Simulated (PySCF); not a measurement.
Work out the structure from these simulated measurements.

Formula: C6H8Ge.

| Item | Value |
| --- | --- |
| Polarisability | 99.8 au [CAM-B3LYP/def2-SVPD] |
| Rotational structure | rotational constants A, B, C: 5.329, 0.945, 0.811 GHz [PBE0-D3(BJ)/def2-SVP] |
| 1H NMR | chemical shifts (computed TMS as zero) by class: 7.56 (2 H), 7.35 (1 H), 7.33 (2 H), 4.48 (3 H) ppm [GIAO B3LYP/pcSseg-1 (pcSseg-2 on Ge)] |
| Triplet | lowest triplet excitation (Tamm–Dancoff): 4.04 eV [TDA CAM-B3LYP/def2-SVPD] |
| 13C NMR | chemical shifts (computed TMS as zero) by class: 141.7 (2 C), 140.0 (1 C), 135.2 (1 C), 134.3 (2 C) ppm [GIAO B3LYP/pcSseg-1 (pcSseg-2 on Ge)] |
| UV, first state | lowest singlet excitation: 5.39 eV (230 nm, f = 0.001) [TDDFT CAM-B3LYP/def2-SVPD] |
| XPS | C1s 290.0, C1s 290.2 (×2), C1s 290.2, C1s 290.2 (×2) eV [ΔSCF SCAN, pcX-2 on the ionised atom, pcseg-1 elsewhere, spin-free X2C] |
| NMR, other nuclei | isotropic shieldings of nuclei other than C and H, by class: 1510 (1 Ge) ppm [GIAO B3LYP/pcSseg-1 (pcSseg-2 on Ge)] |
| Couplings | largest of the computed one-bond spin–spin couplings (means over like bonds): 13C–1H +153.5 (×2), 13C–1H +153.4 (×2), 13C–1H +153.4, 13C–13C +54.7 (×2), 13C–13C +53.7 (×2), 13C–13C +50.3 (×2) Hz [PBE/pcJ-1 (pcSseg-1 on Ge), spin–dipole term left out] |
| UV, strongest line | among the 15 lowest singlet transitions: S5 at 6.91 eV (179 nm, f = 0.760) [TDDFT CAM-B3LYP/def2-SVPD] |

The electronic properties come from PySCF, for the isolated species, density fitting. Levels stand in brackets. One conformer (not necessarily the lowest) at the PBE0-D3(BJ)/def2-SVP geometry, without solvent, vibrations or thermal averaging. Relativistic effects, spin–orbit coupling among them, are left out (core-ionisation runs apart) although an element past zinc is present. NMR values are class means; diastereotopic atoms form classes of their own.

Q: Give a SMILES that accounts for the data.

A: 6 carbons fall into 4 classes; from least to most shielded: carbon bonded to 2 C and H (141.7 ppm, 2 C), carbon bonded to 2 C and Ge (140.0 ppm), carbon bonded to 2 C and H (135.2 ppm), carbon bonded to 2 C and H (134.3 ppm, 2 C). Hydrogen classes from least to most shielded: 2 H on 2 like atoms (carbon bonded to 2 C and H) (7.56 ppm), 1 H on a carbon bonded to 2 C and H (7.35 ppm), 2 H on 2 like atoms (carbon bonded to 2 C and H) (7.33 ppm), 3 H on a germanium bonded to C and 3 H (4.48 ppm). The other shieldings belong to: 1510 ppm, germanium bonded to C and 3 H. The couplings run between: +153.5 Hz, carbon bonded to 2 C and H and its hydrogen (with 1 like pair); +153.4 Hz, carbon bonded to 2 C and H and its hydrogen (with 1 like pair); +153.4 Hz, carbon bonded to 2 C and H and its hydrogen; +54.7 Hz, carbon bonded to 2 C and H and carbon bonded to 2 C and H (with 1 like pair); +53.7 Hz, carbon bonded to 2 C and H and carbon bonded to 2 C and H (with 1 like pair); +50.3 Hz, carbon bonded to 2 C and Ge and carbon bonded to 2 C and H (with 1 like pair). The core levels belong to: C1s 290.0 eV, carbon bonded to 2 C and Ge; C1s 290.2 eV, carbon bonded to 2 C and H; C1s 290.2 eV, carbon bonded to 2 C and H; C1s 290.2 eV, carbon bonded to 2 C and H. No core level of Ge was computed. The hole state at 290.0 eV has ⟨S²⟩ = 0.84 against 0.75, so that value is less sure. The hole state at 290.2 eV has ⟨S²⟩ = 0.83 against 0.75, so that value is less sure. The hole state at 290.2 eV has ⟨S²⟩ = 0.83 against 0.75, so that value is less sure. The hole state at 290.2 eV has ⟨S²⟩ = 0.83 against 0.75, so that value is less sure. By its constants the optimised geometry is an asymmetric top. Structure: `[H][Ge]([H])([H])[c]1ccccc1` (GePhH3). Computed isomers that give other values at the same levels: `C#CC1=C[CH2][GeH2][CH2]1` (rotational constant A: 5.008 GHz; this holds for the one conformer computed); `C#[C][Ge@H]([CH3])[C]#CC` (lowest singlet excitation: 6.02 eV (206 nm, f = 0.000)); `C#C[C@H]1C=C[CH2][GeH2]1` (lowest singlet excitation: 6.09 eV (203 nm, f = 0.010)). The assignments are read from this structure; whether some other isomer fits the data as well wasn't checked. NMR values of atoms bound to Ge lack the spin–orbit term that these neighbours bring.

Timing: 8 timed runs behind this (inputs of 15 atoms) took 33 s to 9 min of wall time each (median 83 s), on one thread of various Arm Neoverse and Intel Xeon processors. Among them: B3LYP/pcSseg-1 Ge:pcSseg-2 NMR shielding, 33 s; PBE/pcJ-1 Ge:pcSseg-1 indirect spin-spin coupling, 56 s; PBE0-D3(BJ)/def2-SVP geometry optimisation (2 runs), 84 s to 2 min each; TDDFT CAM-B3LYP/def2-SVPD (3 runs), 82 s to 9 min each. This isn't a like-for-like benchmark. The hosts were shared, so the times are rough.
